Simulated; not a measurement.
Removal energies from the americium ion Am6+, [Rn] 5f(5/2: 3, 7/2: 0), by Delta-SCF beside the eigenvalue of the level emptied. All-electron calculation, Dirac Kohn-Sham, relativistic LDA (MacDonald-Vosko exchange, VWN5 correlation), spin-unpolarised, spherical densities, finite nucleus; Fermi nuclear charge, rms radius of each element as measured or else 0.836 A^(1/3) + 0.57 fm. Program: a radial shooting solver on a logarithmic mesh with Libxc functionals. Sub-shells are occupied by j as written (lower j first in brackets).

| removed from | final configuration | Delta-SCF (eV) | -eigenvalue (eV) |
|---|---|---|---|
| 5f5/2 | [Rn] 5f(5/2: 2, 7/2: 0) | 88.606 | 79.377 |
| 6p3/2 | [Hg] 5f(5/2: 3, 7/2: 0) 6p(1/2: 2, 3/2: 3) | 94.649 | 87.757 |
| 6p1/2 | [Hg] 5f(5/2: 3, 7/2: 0) 6p(1/2: 1, 3/2: 4) | 109.37 | 101.80 |
| 6s1/2 | [Xe] 4f14 5d10 5f(5/2: 3, 7/2: 0) 6s1 6p6 | 131.43 | 123.39 |

Run times: 5 timed runs behind this took 0.19 s of wall time each, on one thread (processor not recorded).
